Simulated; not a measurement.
In(F)2(OH)(OH2) (F2H3InO2), SMILES O.[F][In]([F])[OH] (of its parts, which are bonded in the computed structure), neutral, multiplicity 1.

Geometry optimised at B3LYP-D3(BJ)/def2-SVP. The def2 effective core potentials stand for the cores of In; spin–orbit coupling is left out. Other conformers were not sampled.

Two levels are set side by side: PBE/def2-SVPD and PBE0/def2-SVPD. Energy differences of separate SCF runs at the same geometry; the states with an electron removed or added have multiplicity 2 and 2. Differences are taken from unrounded values.

| quantity | PBE0 |
|---|---|
| vertical ionisation energy (eV) | 11.64 |
| vertical electron affinity (eV) | 0.67 |
| vertical singlet–triplet gap (eV) | 5.03 |

**Question.** What does PBE give, and how far is it from PBE0? (The exact figures need the calculation; the answer reports its results.)

**Answer.** 
```tsv
quantity	PBE	PBE minus PBE0
vertical ionisation energy (eV)	11.10	-0.54
vertical electron affinity (eV)	0.84	0.17
vertical singlet–triplet gap (eV)	4.60	-0.44
```
